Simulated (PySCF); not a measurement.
**Telling isomers of C₈H₁₁OP apart by NMR**

[PySCF 2.14.0 with density-fitted response routines: shielding tensors at PBE0/pcSseg-1 (GIAO); coordinates at the GFN2-xTB level; equivalent nuclei averaged; no solvent model; no relativistic terms; one conformer]

δ = σ(ref) − σ, references computed at the same level: ¹H, ¹³C vs TMS. Splittings of carbon signals by F and P are missing where no couplings were computed. Where no couplings were computed, multiplicities follow the n + 1 count of equivalent neighbours, and m marks all less simple cases (inequivalent or close neighbours, rings, F or P nearby). Shifts are as computed. Against solution values, carbons near 30 ppm lie about +3 ppm off and those near 130 ppm about +5 ppm. Of 1211 compounds with measured shifts, 218 miss one by over three times the rms of a fit or turn the order of signals round; such compounds aren't used in these exercises.

(1) Tabulate the signals of `C=Cc1cc(C)[pH]c1OC`, `Cc1cccc([P@@H](C)=O)c1`, `COc1cpc(C)c(C)c1`, `CC(=O)P1C=CC(C)C=C1`, `CC#CP1CCC(=O)CC1` and their relative energies.

(2) What is the quickest way to tell C=Cc1cc(C)[pH]c1OC from Cc1cccc([P@@H](C)=O)c1?

(3) What is the quickest way to tell C=Cc1cc(C)[pH]c1OC from CC(=O)P1C=CC(C)C=C1?

(4) What is the quickest way to tell C=Cc1cc(C)[pH]c1OC from COc1cpc(C)c(C)c1?

Answers

(1) 
```json
{"SMILES": "C=Cc1cc(C)[pH]c1OC", "carbon types": "3×C 2×CH 1×CH2 2×CH3", "δC": "175.9, 141.1, 136.5, 135.1, 131.9, 114.0, 60.6, 21.0", "δH": "7.29 (m, 1H), 7.11 (m, 1H), 5.47 (m, 1H), 5.31 (m, 1H), 4.95 (m, 1H), 3.96 (s, 3H), 2.32 (m, 3H)", "E rel. (kcal/mol)": "58.5"}
{"SMILES": "Cc1cccc([P@@H](C)=O)c1", "carbon types": "2×C 4×CH 2×CH3", "δC": "145.0, 140.0, 138.0, 137.5, 133.2, 129.1, 24.0, 21.9", "δH": "8.24 (m, 1H), 7.95 (m, 1H), 7.60 (m, 1H), 7.58 (m, 1H), 7.19 (m, 1H), 2.61 (s, 3H), 1.46 (m, 3H)", "E rel. (kcal/mol)": "0.0"}
{"SMILES": "COc1cpc(C)c(C)c1", "carbon types": "3×C 2×CH 3×CH3", "δC": "169.7, 167.5, 149.3, 133.8, 129.0, 55.2, 25.2, 24.9", "δH": "7.72 (m, 1H), 7.23 (m, 1H), 3.96 (s, 3H), 2.66 (m, 3H), 2.45 (s, 3H)", "E rel. (kcal/mol)": "25.1"}
{"SMILES": "CC(=O)P1C=CC(C)C=C1", "carbon types": "1×C 5×CH 2×CH3", "δC": "223.9, 142.9, 131.7, 37.7, 33.9, 19.3", "δH": "6.88 (m, 2H), 6.73 (m, 2H), 3.12 (m, 1H), 2.47 (m, 3H), 0.91 (d, 3H)", "E rel. (kcal/mol)": "42.5"}
{"SMILES": "CC#CP1CCC(=O)CC1", "carbon types": "3×C 4×CH2 1×CH3", "δC": "213.7, 109.4, 84.6, 43.0, 35.9, 6.1", "δH": "2.46 (m, 4H), 2.25 (m, 4H), 2.12 (s, 3H)", "E rel. (kcal/mol)": "49.7"}
```

Energies are electronic energies at PBE0/pcSseg-1 on these geometries, without zero-point or thermal terms, each for the one conformer computed, which needn't be the lowest.

(2) Both give the same number of carbon signals, but DEPT or the intensities differ. The first has a terminal =CH2 carbon at 114.0 ppm, the second a substituted aromatic carbon (C) at 145.0 ppm. Their most deshielded carbons lie at 175.9 and 145.0 ppm. In the proton spectra the most deshielded non-exchanging signals are 7.29 (m, 1H) and 8.24 (m, 1H).

(3) Count the carbon signals: 8 against 6. The first has a unsaturated ring carbon (C) at 136.5 ppm, the second an allylic sp3 CH at 37.7 ppm. Their most deshielded carbons lie at 175.9 and 223.9 ppm. In the proton spectra the most deshielded non-exchanging signals are 7.29 (m, 1H) and 6.88 (m, 2H).

(4) Both give the same number of carbon signals, but DEPT or the intensities differ. The first has a terminal =CH2 carbon at 114.0 ppm, the second a substituted aromatic carbon (C) at 149.3 ppm. Their most deshielded carbons lie at 175.9 and 169.7 ppm. In the proton spectra the most deshielded non-exchanging signals are 7.29 (m, 1H) and 7.72 (m, 1H).

Time and hardware: 5 timed runs behind this (PBE0/pcSseg-1 NMR shielding; inputs of 21 atoms) took 55 s to 2.8 min of wall time each (median 98 s), on one thread of Intel Xeon Platinum 8259CL or Intel Xeon Platinum 8581C (where recorded). Some hosts were shared, so the times are rough.
